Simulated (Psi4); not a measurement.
Here is a job for Psi4.
```
memory 2 GB

molecule mol {
0 2
C     0.046773    0.704712   -0.204543
C     1.515152    0.668228   -0.062843
Cl   -0.860444   -0.685773    0.147169
H    -0.450456    1.441492   -0.808442
H     1.902369    1.683393    0.001158
H     1.804676    0.114343    0.829105
H     2.386807   -0.208306   -1.604611
}

set {
  basis pcseg-1
  reference uhf
  stability_analysis follow
  scf_type pk
}

energy('scf')
print_variables()
```

Q: What does this run give for the <S^2>, number of basis functions, total energy, nuclear repulsion energy?

A: 
```
Quantity                           Result
-------------------------  --------------
<S^2>                               1.176
number of basis functions              66
total energy               -537.367864 Ha
nuclear repulsion energy       93.3973 Eh
```

The bond between the second C and the last H is stretched to 1.8 times its starting length. The SCF converged on a broken-symmetry UHF state with strong spin contamination, so <S^2> lies well above that of a pure doublet. This state isn't shown to be the lowest.
